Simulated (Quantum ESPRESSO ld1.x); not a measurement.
Ionisation ladder of lawrencium, from Lr LXIV to Lr LXXV. Each ion is in the ground configuration listed by NIST, and IE = E(next ion) - E(this ion). Method: scalar-relativistic Kohn-Sham, LDA (Slater exchange, Perdew-Wang correlation), spin-polarised, spherical densities, point nucleus; open shells are filled with parallel spins first; computed with ld1.x of Quantum ESPRESSO 7.5.

species	configuration	E (hartree)	IE, Delta-SCF (eV)	-e(HOMO) (eV)	HOMO	<r> HOMO (bohr)	IE, NIST (eV)	kind	error (eV)
Lr LXIV	[Kr] 4d4	-34237.917	4313.5	4273.4	4d up	0.262	4360	theory	-46.5
Lr LXV	[Kr] 4d3	-34079.399	4400.8	4360.4	4d up	0.261	4448	theory	-47.2
Lr LXVI	[Kr] 4d2	-33917.673	4488.3	4447.9	4d up	0.260	4540	theory	-51.7
Lr LXVII	[Kr] 4d1	-33752.729	4576.1	4535.5	4d up	0.259	4630	theory	-53.9
Lr LXVIII	[Kr]	-33584.560	5132.7	5094.0	4p	0.260	4990	theory	+142.7
Lr LXIX	[Ar] 3d10 4s2 4p5	-33395.937	5219.0	5180.6	4p down	0.259	5070	theory	+149.0
Lr LXX	[Ar] 3d10 4s2 4p4	-33204.141	5304.2	5266.4	4p down	0.258	5160	theory	+144.2
Lr LXXI	[Ar] 3d10 4s2 4p3	-33009.214	5411.6	5372.0	4p up	0.257	5250	theory	+161.6
Lr LXXII	[Ar] 3d10 4s2 4p2	-32810.341	5499.3	5459.9	4p up	0.256	5920	theory	-420.7
Lr LXXIII	[Ar] 3d10 4s2 4p1	-32608.245	5585.8	5547.1	4p up	0.255	6030	theory	-444.2
Lr LXXIV	[Ar] 3d10 4s2	-32402.970	6330.7	6290.8	4s	0.240	6290	theory	+40.7
Lr LXXV	[Ar] 3d10 4s1	-32170.321	6431.4	6391.3	4s up	0.239	6390	theory	+41.4

Reference values: NIST Atomic Spectra Database (exp. = measured, semi-emp. = semi-empirical, theory = theoretical value adopted there). The ionisation energy per charge of the ion left behind rises most, in proportion, at Lr LXXIV ([Ar] 3d10 4s2), from 76.518 to 85.550 eV. Open shells are spherical and high-spin; term and fine-structure splittings are not resolved. Spin-orbit splitting is averaged out at the scalar-relativistic level.

Beside tabulated values, note that scalar-relativistic runs lack spin-orbit coupling.

Timing: 13 timed runs behind this took 1.2 to 1.9 s of wall time each (median 1.7 s), on one thread (processor not recorded).
